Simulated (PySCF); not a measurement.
A GIAO shielding run with PySCF 2.14.0 with density-fitted response routines (density fitting, non-relativistic, gas phase) on `InChI=1S/C4H10ClFSi/c1-4(2,6)7-3-5/h3,7H2,1-2H3`:

```
$ OMP_NUM_THREADS=1 python probes_run.py task.json out

{"job": {"kind": "nmr", "xc": "PBE0", "basis": "pcSseg-1"}, "charge": 0, "multiplicity": 1}
C     -1.629506     0.685162    -1.177248
C     -0.608915    -0.163926    -0.435681
C     -1.260806    -0.943741     0.697496
F     -0.118188    -1.113084    -1.356632
Si     0.931603     0.857427     0.124372
C      2.283573    -0.392133     0.623208
Cl     3.734146     0.520156     1.120895
H     -1.988958     1.476574    -0.526141
H     -2.473465     0.076168    -1.497716
H     -1.174932     1.133009    -2.057180
H     -1.641517    -0.253657     1.444746
H     -2.085886    -1.543803     0.316696
H     -0.541097    -1.611369     1.165093
H      0.560956     1.682950     1.276077
H      1.412281     1.657819    -1.000173
H      2.007891    -1.016730     1.469981
H      2.585822    -1.038792    -0.197703
```

Hardware: 1 thread of an Arm Neoverse V2, shared host. The job also computes population analyses, field gradients.

Problem. How large is the calculation?

Solution. 74 electrons, 183 basis functions and 995 auxiliary functions.

Problem. How long does it take, and how much memory does it need?

Solution. 26 s of wall time, with 12 SCF cycles and 4 response iterations; peak memory 0.83 GiB. Times on a shared host scatter by some tens of per cent.
